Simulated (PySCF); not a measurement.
Field gradients from PBE0/pcSseg-1 densities (PySCF, non-relativistic) at GFN2-xTB geometries, isolated species, one conformer each; χzz is the principal value of largest magnitude, with Q(14N) = 0.02044 b. GFN2-xTB bond lengths can be off by several hundredths of an ångström, more for odd bonds, and the gradients follow them. With a basis this small, the couplings can be 20 % off.

Problem. Rank these 14N sites by the size of the quadrupole coupling, smallest first.
A. The primary amine nitrogen of `C=C[C@@H](C)CCN`
B. N6 (nitrogen bridging silicon atoms) in `[CH2:1]=[CH:2][CH2:3][Si@H:4]([OH:5])[NH:6][SiH:7]([NH2:8])[NH2:9]`
C. The cyano nitrogen of `C=C[Si-](C#N)CC`
D. The silicon-bound nitrogen of `CO[Si]1(N)CCC1`
E. The nitrogen bridging silicon atoms of `C#C[SiH]1N[SiH2]N1`
F. The imine nitrogen of `[H]/N=C\CCC(C)C`

Solution. B (3.536 MHz), E (3.908 MHz), D (4.339 MHz), C (4.653 MHz), F (5.061 MHz), A (5.591 MHz).

All sites together:

```
nucleus                                                                                                        site  Vzz (au)     η  χzz (MHz)
    14N                                                                       the imine nitrogen of [H]/N=C\CCC(C)C    -1.054  0.37     -5.061
    14N                                                                       the cyano nitrogen of C=C[Si-](C#N)CC    -0.969  0.38     -4.653
    14N                                                               the primary amine nitrogen of C=C[C@@H](C)CCN    -1.164  0.10     -5.591
    14N                                                                the silicon-bound nitrogen of CO[Si]1(N)CCC1    -0.903  0.37     -4.339
    14N  N6 (nitrogen bridging silicon atoms) in [CH2:1]=[CH:2][CH2:3][Si@H:4]([OH:5])[NH:6][SiH:7]([NH2:8])[NH2:9]    -0.736  0.49     -3.536
    14N                                                   the nitrogen bridging silicon atoms of C#C[SiH]1N[SiH2]N1    -0.814  0.24     -3.908
```

Cost: 6 timed runs behind this (PBE0/pcSseg-1 NMR shielding; inputs of 12 to 22 atoms) took 24 to 70 s of wall time each (median 32 s), on one thread of various Arm Neoverse and Intel Xeon processors. The hosts were shared, so the times are rough.
